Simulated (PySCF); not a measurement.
**Two-photon absorption: 2-isopropylpyridine, C8H11N**

Geometry (Å), atoms numbered from 1 in this order:
```xyz
20

C    -1.925    0.040    1.278
C    -1.453   -0.185   -0.157
C    -2.153    0.764   -1.128
C     0.047   -0.017   -0.249
C     0.881   -1.069   -0.644
C     2.255   -0.855   -0.710
C     2.754    0.402   -0.379
C     1.843    1.387    0.003
N     0.533    1.187    0.067
H    -3.018   -0.066    1.354
H    -1.461   -0.678    1.971
H    -1.648    1.053    1.606
H    -1.687   -1.224   -0.447
H    -1.853    0.567   -2.169
H    -3.247    0.659   -1.061
H    -1.885    1.804   -0.890
H     0.451   -2.041   -0.896
H     2.927   -1.660   -1.016
H     3.824    0.619   -0.415
H     2.198    2.389    0.272
```

Method used: TDDFT CAM-B3LYP/aug-cc-pVDZ excited states, vertical, gas phase in PySCF. Geometry: PBE0-D3(BJ)/def2-SVP.

Singlets 2 and 3 lie within 0.01 eV of each other, so their separate moments and overlaps can depend on how they mix.

How strongly do the lowest singlets absorb one photon, and two photons of half the energy?

δ for parallel linear polarisation; σ at the peak of a Lorentzian of half width 0.1 eV, single beam; Ω is circular over linear.
```csv
state,E (eV),f,photon λ (nm),δ (au),σ (GM),Ω,main
S1,5.04,0.004,492,1.01,0.01,1.50,HOMO−1→LUMO+1 0.95
S2,5.45,0.064,455,2.49,0.03,1.45,"HOMO→LUMO+1 0.80, HOMO−2→LUMO+3 0.17"
S3,5.45,0.000,455,<0.1,0.00,–,HOMO−1→LUMO+3 0.95
S4,6.26,0.072,396,7.89,0.11,0.64,"HOMO→LUMO+3 0.72, HOMO−2→LUMO+1 0.25"
S5,6.49,0.000,382,82.5,1.27,1.50,HOMO→LUMO 0.88
S6,6.79,0.015,365,39.5,0.67,1.25,"HOMO−1→LUMO 0.69, HOMO−1→LUMO+4 0.15"
```

Among these, the strongest one-photon state is S4, the strongest two-photon state S5, with a dipole change of 6.5 D (relaxed, norm of the difference vector).

The PySCF run behind this (20 atoms in its input) took 1.7 min of wall time on one thread of Arm Neoverse V2. The host was shared with other jobs, which can slow a run.
